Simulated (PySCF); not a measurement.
Isomers of C3H13PSi3. Computed with PBE0-D3(BJ)/def2-SVP geometry optimisation, gas phase in PySCF 2.14.0. One conformer each; no zero-point energy, no entropy. No frequencies were run at this level. Point groups hold within 0.08 Å.

**Question.** Order them by energy at this level, lowest first, and give relative energies in kJ/mol.
A. `[SiH3:1][P:2]([SiH3:3])[SiH2:4][CH:5]1[CH2:6][CH2:7]1` with Si1–P2–Si4–C5 62°, P2–Si4–C5–C6 -158°
B. `[CH2:1]=[CH:2][CH2:3][SiH2:4][P:5]([SiH3:6])[SiH3:7]` with C1–C2–C3–Si4 -105°, C2–C3–Si4–P5 -174°, C3–Si4–P5–Si6 -74°

**Answer.** B (0.0), A (1.7).

As drawn, the lower has a C=C bond outside aromatic rings, which the higher lacks; the higher has a three-membered ring, which the lower lacks. Neighbours about 10 kJ/mol apart or less (C=CC[SiH2]P([SiH3])[SiH3] and [SiH3]P([SiH3])[SiH2]C1CC1) can change places with a better method, another conformer or zero-point energy.

```json
{"SMILES": "C=CC[SiH2]P([SiH3])[SiH3]", "E (Eh)": "-1330.87633", "E rel (kJ/mol)": "0.0", "dipole (D)": "0.66", "point group": "C1", "A, B, C (MHz)": "1966, 571.3, 493.3"}
{"SMILES": "[SiH3]P([SiH3])[SiH2]C1CC1", "E (Eh)": "-1330.87567", "E rel (kJ/mol)": "1.7", "dipole (D)": "1.49", "point group": "C1", "A, B, C (MHz)": "1918, 711.8, 583.3"}
```

**Question.** How do the relative energies change in single points at B3LYP/pcSseg-1 (no added dispersion term) on the same geometries?

**Answer.** 
```json
{"SMILES": "C=CC[SiH2]P([SiH3])[SiH3]", "PBE0-D3(BJ)/def2-SVP (kJ/mol)": "0.0", "B3LYP/pcSseg-1 (kJ/mol)": "0.0", "shift": "0.0"}
{"SMILES": "[SiH3]P([SiH3])[SiH2]C1CC1", "PBE0-D3(BJ)/def2-SVP (kJ/mol)": "1.7", "B3LYP/pcSseg-1 (kJ/mol)": "32.5", "shift": "+30.8"}
```

Each column counts from its own lowest isomer. The order is unchanged; the largest shift is 30.8 kJ/mol.

**Question.** As an exercise, what shares would exp(−E/RT) give at 1000 K from these electronic energies alone (no entropy, no degeneracies)?

**Answer.** RT = 8.314 kJ/mol: C=CC[SiH2]P([SiH3])[SiH3] 55.2 %, [SiH3]P([SiH3])[SiH2]C1CC1 44.8 %.

Wall-clock times with 20 atoms in the input: B3LYP/pcSseg-1 NMR shielding (2 runs), 31 s each; PBE0-D3(BJ)/def2-SVP geometry optimisation (2 runs), 1.7 to 1.8 min each. They ran on one thread of Intel Xeon 6975P-C. The times give a sense of scale, and aren't a controlled comparison. The hosts were shared with other jobs, which can slow a run.
